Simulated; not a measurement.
Starting geometry of a relaxation: CH6F2Si2 (intended: SMILES F[SiH2][C@H](F)[SiH3]), bond F1-Si2 stretched by 1.4 A.

```xyz
11

F      2.2574    -0.9567    -2.4522
Si     1.3537     0.7389    -0.0366
C     -0.0073    -0.1494     0.8842
F      0.4491    -1.3848     1.3014
Si    -1.4840    -0.3770    -0.2363
H      0.8605     2.0420    -0.5070
H      2.4951     0.9473     0.8665
H     -0.3060     0.4513     1.7676
H     -2.5515    -1.0705     0.4993
H     -1.9710     0.9376    -0.6806
H     -1.0961    -1.1788    -1.4064
```
Charge 0, spin multiplicity 1.

The numbers are results of PBE0/def2-TZVP, restricted, not measurements.

After 16 energy evaluations the energy has fallen by 129.7 kcal/mol and the intended bonds are there. Against the start: Newly counted as bonds: F1–Si2 (3.09 → 1.60 Å). The end point (C1): minimum.

Final geometry:
```xyz
11

F      1.7138    -0.0841    -1.5836
Si     1.4710     0.6489    -0.1822
C      0.0421    -0.1603     0.7328
F      0.4634    -1.3683     1.3157
Si    -1.5193    -0.4893    -0.2992
H      1.1069     2.0602    -0.4600
H      2.7190     0.5442     0.6078
H     -0.2359     0.5226     1.5502
H     -2.5921    -1.0125     0.5836
H     -1.9447     0.8063    -0.8930
H     -1.2243    -1.4680    -1.3722
```

Bonds are judged by distance (1.2 times the sum of covalent radii, 1.32 for bridging hydrogen, 1.5 where pieces are held stiffly; atoms across a flat four-ring of two O, N, S or halogen bridges, and doubly bridged s-block atoms, are not joined).
